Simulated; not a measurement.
Start from `CB[Te][AlH2]` and change one atom or group to get `CB[Te]C`.

PBE0-D4/def2-TZVP geometries, multiplicity 1. Each molecule was computed in one conformer, which needn't be the lowest.

Elements past krypton have def2 core potentials.

```json
{"property": "size of the dipole moment (B3LYP/def2-TZVPP) / D", "`CB[Te][AlH2]`": "1.06"}
{"property": "HOMO–LUMO gap (ωB97M-V/def2-TZVPP) / eV", "`CB[Te][AlH2]`": "8.74"}
{"property": "HOMO energy (B3LYP/def2-TZVPP) / eV", "`CB[Te][AlH2]`": "-6.82"}
{"property": "HOMO–LUMO gap (PBE0/def2-TZVPP) / eV", "`CB[Te][AlH2]`": "5.10"}
{"property": "LUMO energy (PBE0/def2-TZVPP) / eV", "`CB[Te][AlH2]`": "-1.95"}
{"property": "LUMO energy (PBE/def2-TZVPP) / eV", "`CB[Te][AlH2]`": "-2.74"}
```

(1) Give the same properties after the change, and the shifts. (Estimate.)

Answers

(1) The calculation gave: 
| property | `CB[Te]C` | shift |
| --- | --- | --- |
| size of the dipole moment (B3LYP/def2-TZVPP) / D | 1.45 | 0.39 |
| HOMO–LUMO gap (ωB97M-V/def2-TZVPP) / eV | 9.40 | 0.66 |
| HOMO energy (B3LYP/def2-TZVPP) / eV | -6.30 | 0.52 |
| HOMO–LUMO gap (PBE0/def2-TZVPP) / eV | 5.49 | 0.39 |
| LUMO energy (PBE0/def2-TZVPP) / eV | -1.01 | 0.94 |
| LUMO energy (PBE/def2-TZVPP) / eV | -1.87 | 0.87 |

With PBE0 the HOMO rises by 0.54 eV and the LUMO rises by 0.94 eV, so the gap widens by about 0.40 eV. PBE moves the HOMO by 0.58 eV and ωB97M-V by 0.47 eV. Dipoles are sizes alone; their direction can turn.

B3LYP here is the variant with VWN-RPA as its local correlation; programs differ in this.

Spin–orbit coupling is left out; it splits and shifts lone-pair levels of the heavy atoms by tenths of an eV.

Positive LUMOs are unbound, so they and the gaps depend on the basis.

Wall-clock times of runs on species here (10 to 11 atoms): PBE0-D4/def2-TZVPP single point (2 runs), 2.7 to 3.3 s each; B97M-V/def2-TZVPP single point, 10 s; wB97M-V/def2-TZVPP single point (2 runs), 11 to 14 s each; PBE0-D4/def2-TZVP relaxation (2 runs), 23 to 28 s each; PBE0-D4/def2-TZVP vibrational analysis, 2.7 min. They ran on 4 threads of Arm Neoverse V1 (where recorded). Some hosts were shared with other jobs. The program was a development build.
